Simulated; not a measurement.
Reactions of C2H4AlBr (`[Br][Al]1[CH2][CH2]1`).

Gas-phase electronic energies from the program, PBE0-D4/def2-TZVP geometries. CCSD(T)/CBS adds triple-zeta CCSD(T) − MP2 to the extrapolated MP2 energy (def2 sets, frozen cores). This one scheme is used for every species, atoms too. No spin–orbit coupling; open shells (•) take unrestricted orbitals. Spin–orbit coupling would lower the free atoms: a little for Al, C; clearly for Br. Elements past krypton have def2 core potentials. Bonds to Br, Ge, I are less sure, by a few kJ/mol each and by 10 to 20 or more in all where they break to atoms, as the def2 sets lack core-valence functions. Scalar relativity is left out up to krypton. Each species was taken in one conformer, which may not be the lowest. Close contacts that the SMILES don't draw, and that count in the energies: Al···I 2.87 Å in `I[CH2][Al]1[CH2][CH2]1`.

| reaction | CCSD(T)/CBS(def2) (kJ/mol) |
| --- | --- |
| `[Br][Al]1[CH2][CH2]1` + `B[SiH2]C=N` → `N=[CH][Al]1[CH2][CH2]1` + `B[SiH2]Br` | 67 |
| `[Br][Al]1[CH2][CH2]1` + `[NH2][Ge][NH2]` → `[NH2][Al]1[CH2][CH2]1` + `[NH2][Ge][Br]` | ? |
| `[Br][Al]1[CH2][CH2]1` + NH₃ → `[NH2][Al]1[CH2][CH2]1` + HBr | 74 |
| `[Br][Al]1[CH2][CH2]1` → Al• + Br• + 2 C• + 4 H• | 2786 |
| `[Br][Al]1[CH2][CH2]1` + HI → `[I][Al]1[CH2][CH2]1` + HBr | ? |
| `[Br][Al]1[CH2][CH2]1` + `F[CH]([SiH3])[AlH][SiH3]` → `[SiH3][AlH][Al]1[CH2][CH2]1` + `FC([SiH3])Br` | 162 |
| `[Br][Al]1[CH2][CH2]1` + `[AlH2][SiH3]` → `[SiH3][AlH][Al]1[CH2][CH2]1` + HBr | ? |
| `[Br][Al]1[CH2][CH2]1` + `CCI` → `I[CH2][Al]1[CH2][CH2]1` + `CBr` | 163 |
| `[Br][Al]1[CH2][CH2]1` + H₂ → `[CH2]1[CH2][AlH]1` + HBr | 140 |
| `[Br][Al]1[CH2][CH2]1` + HCl → `[Cl][Al]1[CH2][CH2]1` + HBr | 3 |

(1) Fill in the missing values. (Best estimate.)

Largest T1 diagnostic: 0.018, for Al•.

## Answers

(1) The program gave: `[Br][Al]1[CH2][CH2]1` + `[NH2][Ge][NH2]` → `[NH2][Al]1[CH2][CH2]1` + `[NH2][Ge][Br]`: -10.3 kJ/mol; `[Br][Al]1[CH2][CH2]1` + HI → `[I][Al]1[CH2][CH2]1` + HBr: +2.5 kJ/mol; `[Br][Al]1[CH2][CH2]1` + `[AlH2][SiH3]` → `[SiH3][AlH][Al]1[CH2][CH2]1` + HBr: +118.1 kJ/mol.

Wall times of runs on species here (2 to 13 atoms): PBE0-D4/def2-TZVP relaxation (22 runs), 0.15 to 77 s each; PBE0-D4/def2-TZVP vibrational analysis (19 runs), 0.15 s to 3.7 min each. They ran on 2 to 4 threads of various AMD EPYC, Arm Neoverse and Intel Xeon processors (where recorded). Some hosts were shared with other jobs. The program was a development build.
